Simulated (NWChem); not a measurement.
System: CH₃NO₃Si; SMILES O1[Si](N=C1)(O)O

Input file for NWChem:

```
start job
memory heap 200 mb stack 900 mb global 1100 mb
geometry units angstroms noautosym nocenter noautoz
  O      0.040301     1.358753    -1.301156
  Si    -0.068764     0.350077    -0.003881
  O     -0.029404     1.355013     1.300587
  N     -1.149858    -1.079212     0.028583
  C     -0.027992    -1.732066     0.008921
  O      1.123310    -0.976182    -0.029104
  H      0.183086     0.928131    -2.161460
  H     -0.356864     0.963826     2.129022
  H      0.112695    -2.833574     0.021463
end
basis spherical
  * library def2-svp
end
dft
  xc xpbe96 cpbe96
  iterations 150
end
cosmo
  do_cosmo_smd true
  solvent dcm
end
task dft energy
```

Excerpt of the output:

```
             Northwest Computational Chemistry Package (NWChem) 7.3.0
             --------------------------------------------------------

                             Geometry "geometry" -> ""
                             -------------------------

 Output coordinates in angstroms (scale by  1.889725989 to convert to a.u.)

  No.       Tag          Charge          X              Y              Z
 ---- ---------------- ---------- -------------- -------------- --------------
    1 O                    8.0000     0.04030100     1.35875300    -1.30115600
    2 Si                  14.0000    -0.06876400     0.35007700    -0.00388100
    3 O                    8.0000    -0.02940400     1.35501300     1.30058700
    4 N                    7.0000    -1.14985800    -1.07921200     0.02858300
    5 C                    6.0000    -0.02799200    -1.73206600     0.00892100
    6 O                    8.0000     1.12331000    -0.97618200    -0.02910400
    7 H                    1.0000     0.18308600     0.92813100    -2.16146000
    8 H                    1.0000    -0.35686400     0.96382600     2.12902200
    9 H                    1.0000     0.11269500    -2.83357400     0.02146300

 Effective nuclear repulsion energy (a.u.)     311.2521883669

  pbe96 is a nonlocal functional; adding pw91lda local functional.

                                 NWChem DFT Module
                                 -----------------

 Summary of "ao basis" -> "ao basis" (spherical)
 ------------------------------------------------------------------------------
       Tag                 Description            Shells   Functions and Types
 ---------------- ------------------------------  ------  ---------------------
 O                          def2-svp                 6       14   3s2p1d
 Si                         def2-svp                 8       18   4s3p1d
 N                          def2-svp                 6       14   3s2p1d
 C                          def2-svp                 6       14   3s2p1d
 H                          def2-svp                 3        5   2s1p

 in cosmo_initialize ...
 calling solv_data for solv:dcm

 solvent parameters
 solvname_short: dcm
 solvname_long:  dichloromethane
 dielec:        8.9300
 dielecinf:     2.0283
 nonaqueous SMD model solvent descriptors
 dielec:        8.9300
 sola:          0.1000
 solb:          0.0500
 solc:          0.0000
 solg:         39.1500
 solh:          0.6670
 soln:          1.4242

          ---------------
          -cosmo- solvent
          ---------------
 Cosmo: York-Karplus, doi: 10.1021/jp992097l
 dielectric constant -eps-     =   8.93
 screen = (eps-1)/(eps    )    =   0.88802
 surface charge correction     = lagrangian

   van der Waals surface
 --------------------------

[...]

                                COSMO-SMD solvation results
                                ---------------------------

             internal energy in gas <Psi(g)|H|Psi(g)> =      -609.110554343838
         internal energy in solvent <Psi(s)|H|Psi(s)> =      -609.109195470999
                               delta internal energy  =         0.001358872839 (    0.85 kcal/mol)
   total free energy in solvent <Psi(s)|H+V/2|Psi(s)> =      -609.125542532856
 polarization energy contribution <Psi(s)|V/2|Psi(s)> =        -0.016347061857 (  -10.26 kcal/mol)
    total free energy in solvent including G(SMD-CDS) =      -609.124526270328
                       G(SMD-CDS) energy contribution =         0.001016262528 (    0.64 kcal/mol)
     1 M fixed-concentration free energy of solvation =        -0.013971926490 (   -8.77 kcal/mol)

                       DFT Final Molecular Orbital Analysis
                       ------------------------------------

 Vector   25  Occ=2.000000D+00  E=-2.916114D-01
              MO Center= -2.6D-02,  1.1D+00,  1.9D-01, r^2= 2.7D+00
   Bfn.  Coefficient  Atom+Function         Bfn.  Coefficient  Atom+Function
  ----- ------------  ---------------      ----- ------------  ---------------
    36     -0.409821  3 O  px                 4      0.388224  1 O  px
    39     -0.305079  3 O  px                 7      0.291957  1 O  px
    37      0.194571  3 O  py                40      0.135450  3 O  py
    52     -0.099909  4 N  pz                31      0.092893  2 Si d  1
    55      0.079448  4 N  pz                38     -0.077323  3 O  pz

 Vector   26  Occ=2.000000D+00  E=-2.397269D-01
              MO Center= -3.6D-03, -9.2D-01, -5.9D-03, r^2= 2.3D+00
   Bfn.  Coefficient  Atom+Function         Bfn.  Coefficient  Atom+Function
  ----- ------------  ---------------      ----- ------------  ---------------
    80      0.449083  6 O  pz                52      0.398108  4 N  pz
    83      0.354034  6 O  pz                55     -0.316297  4 N  pz
    66     -0.160732  5 C  pz                 4      0.119522  1 O  px
    36     -0.117230  3 O  px                 7      0.090512  1 O  px
    39     -0.089741  3 O  px                69     -0.085769  5 C  pz

 Vector   27  Occ=2.000000D+00  E=-2.335374D-01
              MO Center= -6.6D-01, -1.1D+00,  2.0D-02, r^2= 2.2D+00
   Bfn.  Coefficient  Atom+Function         Bfn.  Coefficient  Atom+Function
  ----- ------------  ---------------      ----- ------------  ---------------
    50      0.404782  4 N  px                78     -0.325179  6 O  px
    53     -0.297934  4 N  px                51      0.251843  4 N  py
    81     -0.251417  6 O  px                48      0.165434  4 N  s
    49      0.164524  4 N  s                 54     -0.161080  4 N  py
    17     -0.140038  2 Si s                 22      0.123484  2 Si px

 Vector   28  Occ=0.000000D+00  E=-4.841542D-02
              MO Center= -2.4D-01, -1.3D+00,  1.2D-02, r^2= 2.2D+00
   Bfn.  Coefficient  Atom+Function         Bfn.  Coefficient  Atom+Function
  ----- ------------  ---------------      ----- ------------  ---------------
    69      0.559161  5 C  pz                66      0.551401  5 C  pz
    27     -0.391458  2 Si pz                55     -0.364888  4 N  pz
    52      0.327547  4 N  pz                80     -0.199432  6 O  pz
    83     -0.188104  6 O  pz                35      0.159489  3 O  s
     3     -0.142665  1 O  s                 24     -0.110820  2 Si pz

 Vector   29  Occ=0.000000D+00  E= 4.269866D-04
              MO Center= -1.2D-01,  5.7D-01, -4.2D-02, r^2= 5.2D+00
   Bfn.  Coefficient  Atom+Function         Bfn.  Coefficient  Atom+Function
  ----- ------------  ---------------      ----- ------------  ---------------
    18      0.903972  2 Si s                  3     -0.586174  1 O  s
    35     -0.572659  3 O  s                 90      0.449020  7 H  s
    95      0.434977  8 H  s                 63      0.334537  5 C  s
    49     -0.315887  4 N  s                100     -0.255110  9 H  s
    77     -0.208238  6 O  s                  2     -0.196396  1 O  s

 Vector   30  Occ=0.000000D+00  E= 4.903007D-02
              MO Center= -1.1D-01,  4.0D-01,  1.7D-01, r^2= 3.7D+00
   Bfn.  Coefficient  Atom+Function         Bfn.  Coefficient  Atom+Function
  ----- ------------  ---------------      ----- ------------  ---------------
    25      0.860403  2 Si px                77     -0.531745  6 O  s
    49      0.521257  4 N  s                 95      0.399836  8 H  s
    22      0.374739  2 Si px                67      0.327435  5 C  px
    35     -0.226299  3 O  s                  4     -0.221396  1 O  px
     7     -0.217434  1 O  px                36     -0.191859  3 O  px

     Multipole analysis of the density
     ---------------------------------

     L   x y z        total         alpha         beta         nuclear
     -   - - -        -----         -----         ----         -------
     0   0 0 0     -0.000000    -27.000000    -27.000000     54.000000

     1   1 0 0      0.243853      0.279795      0.279795     -0.315737
     1   0 1 0     -0.424039     -0.130055     -0.130055     -0.163928
     1   0 0 1     -0.038911      0.026924      0.026924     -0.092759

     2   2 0 0    -34.452140    -52.247854    -52.247854     70.043568
     2   1 1 0     -1.756781      0.025082      0.025082     -1.806945
     2   1 0 1     -1.526601      3.464657      3.464657     -8.455915
     2   0 2 0    -30.938574   -148.973704   -148.973704    267.008834
     2   0 1 1      0.083472      0.328139      0.328139     -0.572806
     2   0 0 2    -21.727408    -75.668801    -75.668801    129.610194
```

Level: PBE/def2-SVP, SMD on the gas-phase geometry. All runs use the structure optimised with PBE-D3(BJ)/def2-SVP. Solvent: dichloromethane.
